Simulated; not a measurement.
Results of a calculation; reference values are marked as such.
Lu+, configuration [Xe] 4f14 6s2 (the NIST ground configuration). Level of theory: scalar-relativistic Kohn-Sham, LDA (Slater exchange, Perdew-Wang correlation), spin-polarised, spherical densities, finite nucleus; Fermi nuclear charge, rms radius 5.37 fm (a radial shooting solver on a logarithmic mesh with Libxc functionals).

Normalised radial functions P(r) = r R(r), r in bohr:

r,5p,4f
0.00096,0.0013,0.0000
0.001301,0.0021,0.0000
0.001763,0.0036,0.0000
0.00239,0.0059,0.0000
0.003239,0.0099,0.0000
0.004389,0.0163,0.0000
0.005949,0.0267,0.0000
0.008127,0.0435,0.0000
0.01101,0.0684,0.0001
0.01493,0.1036,0.0003
0.02023,0.1489,0.0008
0.02742,0.1974,0.0023
0.03716,0.2307,0.0066
0.05036,0.2160,0.0179
0.06825,0.1164,0.0455
0.0925,-0.0736,0.1071
0.1254,-0.2748,0.2290
0.1699,-0.3167,0.4354
0.2303,-0.0685,0.7196
0.3121,0.3353,1.0098
0.4229,0.4870,1.1804
0.5732,0.1235,1.1457
0.7768,-0.5152,0.9376
1.061,-0.9441,0.6501
1.438,-0.9000,0.3918
1.949,-0.5637,0.2022
2.642,-0.2348,0.0871
3.58,-0.0611,0.0297
4.852,-0.0087,0.0072
6.576,-0.0005,0.0010
8.912,0.0000,0.0001

5p: eigenvalue -40.656 eV, 3 radial nodes at r = 0.0832, 0.243, 0.610 bohr, <r> = 1.39 bohr, 90 % of the charge inside 2.04 bohr. 4f: eigenvalue -18.774 eV, 0 radial nodes, <r> = 0.721 bohr, 90 % of the charge inside 1.24 bohr.

The run behind this took 0.31 s of wall time on one thread of Intel Xeon Platinum 8488C. The host was shared with other jobs.
